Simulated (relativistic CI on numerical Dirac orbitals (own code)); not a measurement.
## Calculated levels, Es8+

Method of calculation: Dirac-Coulomb-Breit CI, orbitals from a KLI potential per configuration, a model potential for QED, unscaled Slater integrals (own radial code, finite nucleus).

CI space (outside the closed core [Xe] 4f14 5d10 6p6): 5f⁵6s², 5f⁴6s²6d, 5f⁷, 5f⁴6s²7s, 5f⁴6s²7p, 5f³6s²7s², 5f⁴6s²8s, 5f⁵7s². Levels of other configurations are missing.

The lowest level is 5f⁵6s² ⁶H°5/2, with 57 % of that term; Hund's rules for 5f⁵6s² give ⁶H° with J = 5/2, in agreement.

```csv
No.,Configuration,Term,J,E (eV),%,Next component (%),Lifetime (s)
1,5f⁵6s²,⁶H°,5/2,0.0000,57,30 ⁴G°,
2,5f⁵6s²,⁶H°,7/2,1.0456,75,19 ⁴G°,2.56e-02
3,5f⁵6s²,⁶F°,5/2,1.8116,36,19 ⁴F°,2.16e-02
4,5f⁵6s²,⁶H°,9/2,1.8999,81,9 ⁴G°,3.58e-02
5,5f⁵6s²,⁶F°,3/2,1.9056,61,22 ⁴F°,5.63e-02
6,5f⁵6s²,⁶F°,1/2,2.0617,76,19 ⁴D°,4.09e+00
7,5f⁵6s²,⁶H°,11/2,2.5513,73,13 ⁴I°,8.70e-02
8,5f⁵6s²,⁶F°,7/2,2.7191,60,19 ⁴F°,3.05e-02
9,5f⁵6s²,⁶H°,13/2,3.0315,56,24 ⁴I°,3.03e-01
10,5f⁵6s²,⁴I°,15/2,3.0914,23,20 ⁶H°,4.45e+02
11,5f⁵6s²,⁶F°,9/2,3.4903,66,12 ⁴F°,7.54e-02
12,5f⁵6s²,⁶F°,5/2,3.7349,43,18 ²F°,4.16e-03
13,5f⁵6s²,⁴M°,15/2,4.0555,37,36 ⁶H°,3.12e-02
14,5f⁵6s²,⁶F°,11/2,4.1505,52,24 ⁴G°,6.31e-02
15,5f⁵6s²,⁴F°,3/2,4.1989,68,25 ⁶F°,6.03e-03
16,5f⁵6s²,⁴I°,9/2,4.3663,58,20 ²H°,6.28e-03
17,5f⁵6s²,⁴L°,13/2,4.4306,45,22 ⁶H°,1.61e-02
18,5f⁵6s²,⁴K°,11/2,4.4489,46,15 ⁴I°,1.05e-02
19,5f⁵6s²,⁴P°,5/2,4.5984,32,22 ⁶P°,6.90e-03
20,5f⁵6s²,⁴G°,7/2,4.8386,43,19 ⁶F°,6.05e-03
21,5f⁵6s²,⁴M°,17/2,4.9804,64,17 ⁴L°,1.87e-02
22,5f⁵6s²,²P°,1/2,5.0766,67,15 ⁶F°,6.19e-03
23,5f⁵6s²,⁶P°,3/2,5.3473,48,36 ⁴P°,2.21e-02
24,5f⁵6s²,⁴G°,9/2,5.5881,46,30 ⁴H°,1.68e-02
25,5f⁵6s²,⁴L°,15/2,5.6287,47,29 ⁴K°,1.94e-02
26,5f⁵6s²,⁴M°,19/2,5.7417,59,18 ²N°,1.51e-01
27,5f⁵6s²,²G°,7/2,5.7522,36,35 ⁴H°,6.57e-03
28,5f⁵6s²,⁴F°,5/2,5.8852,51,29 ⁴G°,4.54e-03
29,5f⁵6s²,⁴I°,9/2,5.9188,27,21 ²G°,6.57e-03
30,5f⁵6s²,⁴H°,11/2,5.9264,35,19 ⁴I°,2.10e-02
```

Energies count from the lowest computed level; ° marks odd parity; lifetimes are radiative, by E1, M1, E2 decay to levels of this space only.

The mean weight of the leading LS term, summed over parents, in these 30 levels is 52 %, and that of the leading jj configuration (from the same eigenvectors) 59 %.

At this charge configurations can still be misplaced by up to about 7 % of their energy. Terms inside the open d or f shell come out 10 to 20 % too wide with unscaled integrals. Levels and lines within the n = 5 or 6 shells can be off by up to 10 % or somewhat more, and those that change n by about 2 %, since core polarisation is missing.

LS names give the leading component of a level, which can be under half, so a name can repeat, a term be missing and a line seem to break the LS rules.

Cost: the calculation behind this needed 2.3 s (wall time) on one thread (processor not recorded).
